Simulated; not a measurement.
Ionisation ladder of cobalt, from Co XI to Co XX. Each ion is in the ground configuration listed by NIST, and IE = E(next ion) - E(this ion). All-electron calculation, scalar-relativistic Kohn-Sham, PBEsol, spin-polarised, spherical densities, point nucleus; open shells are filled with parallel spins first. Program: a radial shooting solver on a logarithmic mesh with Libxc functionals.

[
 {"species": "Co XI", "configuration": "[Ne] 3s2 3p5", "IE, Delta-SCF (eV)": "305.56", "<r> HOMO (bohr)": "0.700", "IE, NIST (eV)": "305.3", "kind": "semi-emp.", "error (eV)": "+0.2"},
 {"species": "Co XII", "configuration": "[Ne] 3s2 3p4", "IE, Delta-SCF (eV)": "335.59", "<r> HOMO (bohr)": "0.688", "IE, NIST (eV)": "336.1", "kind": "semi-emp.", "error (eV)": "-0.5"},
 {"species": "Co XIII", "configuration": "[Ne] 3s2 3p3", "IE, Delta-SCF (eV)": "376.38", "<r> HOMO (bohr)": "0.672", "IE, NIST (eV)": "379", "kind": "semi-emp.", "error (eV)": "-2.1"},
 {"species": "Co XIV", "configuration": "[Ne] 3s2 3p2", "IE, Delta-SCF (eV)": "409.15", "<r> HOMO (bohr)": "0.661", "IE, NIST (eV)": "410", "kind": "semi-emp.", "error (eV)": "-0.8"},
 {"species": "Co XV", "configuration": "[Ne] 3s2 3p1", "IE, Delta-SCF (eV)": "441.87", "<r> HOMO (bohr)": "0.650", "IE, NIST (eV)": "441", "kind": "semi-emp.", "error (eV)": "+0.8"},
 {"species": "Co XVI", "configuration": "[Ne] 3s2", "IE, Delta-SCF (eV)": "510.92", "<r> HOMO (bohr)": "0.648", "IE, NIST (eV)": "512.0", "kind": "semi-emp.", "error (eV)": "-1.0"},
 {"species": "Co XVII", "configuration": "[Ne] 3s1", "IE, Delta-SCF (eV)": "547.85", "<r> HOMO (bohr)": "0.639", "IE, NIST (eV)": "546.59", "kind": "semi-emp.", "error (eV)": "+1.3"},
 {"species": "Co XVIII", "configuration": "[Ne]", "IE, Delta-SCF (eV)": "1402.1", "<r> HOMO (bohr)": "0.220", "IE, NIST (eV)": "1397.2", "kind": "exp.", "error (eV)": "+4.9"},
 {"species": "Co XIX", "configuration": "[He] 2s2 2p5", "IE, Delta-SCF (eV)": "1500.6", "<r> HOMO (bohr)": "0.216", "IE, NIST (eV)": "1505", "kind": "exp.", "error (eV)": "-3.9"},
 {"species": "Co XX", "configuration": "[He] 2s2 2p4", "IE, Delta-SCF (eV)": "1598.7", "<r> HOMO (bohr)": "0.213", "IE, NIST (eV)": "1606", "kind": "semi-emp.", "error (eV)": "-7.3"}
]

Reference values: NIST Atomic Spectra Database (exp. = measured, semi-emp. = semi-empirical, theory = theoretical value adopted there). Errors are taken from the NIST values before rounding. The ionisation energy per charge of the ion left behind rises most, in proportion, at Co XVIII ([Ne]), from 32.226 to 77.893 eV. Against the entries that are not theoretical the mean signed error is -0.1 % and the largest -0.6 %. Open shells are spherical and high-spin; term and fine-structure splittings are not resolved.

Timing: 11 timed runs behind this needed 0.09 to 4.9 s of wall time each (median 0.12 s), on one thread (processor not recorded).
